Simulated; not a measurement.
The indium ion In4+, 45 electrons, occupied as [Kr] 4d9.

Method: Dirac Kohn-Sham, PBE, spin-unpolarised, spherical densities, finite nucleus; open shells are shared between the two j in proportion to 2j + 1; Fermi nuclear charge, rms radius 4.6156 fm; computed with a radial shooting solver on a logarithmic mesh with Libxc functionals.

Energy parts (hartree):
total: -5879.05507
kinetic: 6177.39404
electron-nucleus: -14186.60310
Hartree: 2288.63433
exchange-correlation: -158.48034

Orbitals (lengths in bohr, moments of r in powers of bohr; r(max) is where P^2 peaks):
| orbital | occ. | eigenvalue (hartree) | <r^2> | <1/r> | r(max) |
|---|---|---|---|---|---|
| 1s1/2 | 2 | -1021.073 | 0.001195 | 51.86 | 0.01922 |
| 2s1/2 | 2 | -154.3877 | 0.01941 | 12.00 | 0.1087 |
| 2p1/2 | 2 | -144.1004 | 0.01445 | 11.98 | 0.08384 |
| 2p3/2 | 4 | -136.3507 | 0.01577 | 11.19 | 0.08827 |
| 3s1/2 | 2 | -30.76099 | 0.1388 | 4.228 | 0.3157 |
| 3p1/2 | 2 | -26.60920 | 0.1339 | 4.136 | 0.3020 |
| 3p3/2 | 4 | -25.20889 | 0.1426 | 3.943 | 0.3122 |
| 3d3/2 | 4 | -17.86677 | 0.1234 | 3.786 | 0.2565 |
| 3d5/2 | 6 | -17.57983 | 0.1260 | 3.736 | 0.2594 |
| 4s1/2 | 2 | -6.16448 | 0.8050 | 1.651 | 0.7690 |
| 4p1/2 | 2 | -4.80036 | 0.9098 | 1.536 | 0.7976 |
| 4p3/2 | 4 | -4.55145 | 0.9688 | 1.475 | 0.8218 |
| 4d3/2 | 3.6 | -2.41311 | 1.425 | 1.204 | 0.9132 |
| 4d5/2 | 5.4 | -2.37823 | 1.456 | 1.189 | 0.9224 |

The highest occupied level is 4d5/2 at -64.715 eV. Summed over all electrons, <r^2> = 22.80 bohr^2, which gives a Langevin (diamagnetic) susceptibility term of -18.1 x 10^-6 cm^3/mol. The density falls to 0.001 e/bohr^3 at r = 2.81 bohr. For comparison, the ionisation energy in NIST's Atomic Spectra Database is 69 eV (semi-empirical). In exact Kohn-Sham theory the highest level is minus the ionisation energy, but local and semilocal functionals leave it too shallow, through self-interaction and a potential that decays too fast; potentials with the right tail come closer. The electron density at the nucleus is 1.747e+05 e/bohr^3.

Beside tabulated values, note that spin-unpolarised runs miss the spin-polarisation part of the exchange energy of open shells.

The run behind this needed 0.1 s on one thread (processor not recorded).
